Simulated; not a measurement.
Problem. The mean radii <r> (bohr) of the occupied orbitals of an atom or ion are listed with their occupations. Calculated with a radial shooting solver on a logarithmic mesh with Libxc functionals: scalar-relativistic Kohn-Sham, r2SCAN, spin-polarised, spherical densities, finite nucleus; meta-GGA in the generalised Kohn-Sham scheme; Fermi nuclear charge, rms radius of each element as measured or else 0.836 A^(1/3) + 0.57 fm.

| orbital | occ. | <r> |
|---|---|---|
| 1s up | 1 | 0.01124 |
| 1s down | 1 | 0.01124 |
| 2s up | 1 | 0.04711 |
| 2s down | 1 | 0.04711 |
| 2p up | 3 | 0.04576 |
| 2p down | 3 | 0.04576 |
| 3s up | 1 | 0.1221 |
| 3s down | 1 | 0.1221 |
| 3p up | 3 | 0.1294 |
| 3p down | 3 | 0.1294 |
| 3d up | 5 | 0.1187 |
| 3d down | 5 | 0.1187 |
| 4s up | 1 | 0.2614 |
| 4s down | 1 | 0.2614 |
| 4p up | 3 | 0.2872 |
| 4p down | 3 | 0.2872 |
| 4d up | 5 | 0.2967 |
| 4d down | 5 | 0.2967 |
| 4f up | 7 | 0.2851 |
| 4f down | 7 | 0.2851 |
| 5s up | 1 | 0.5272 |
| 5s down | 1 | 0.5272 |
| 5p up | 3 | 0.6009 |
| 5p down | 3 | 0.6008 |
| 5d up | 5 | 0.6888 |
| 5d down | 5 | 0.6887 |
| 6s up | 1 | 1.142 |
| 6s down | 1 | 1.141 |
| 6p up | 3 | 1.436 |
| 6p down | 3 | 1.426 |
| 5f up | 7 | 0.9333 |
| 5f down | 7 | 0.9301 |
| 7s up | 1 | 2.771 |
| 7d up | 1 | 5.498 |

Name the element and its charge. Open shells, if any, are filled with parallel spins first.

Solution. Z = 104, rutherfordium, charge +2: Rf2+ in [Rn] 5f14 7s1 7d1. The 1s radius gives Z: for a bare nucleus <r> = (2 gamma + 1)/(2Z) with gamma = sqrt(1 - (Z/c)^2), 0.01107 bohr for Z = 104, and screening makes it slightly larger (0.01124 here). The occupations add up to 102, and the charge is Z minus that.

Run time: the calculation behind this took 0.35 s (wall time) on one thread (processor not recorded).
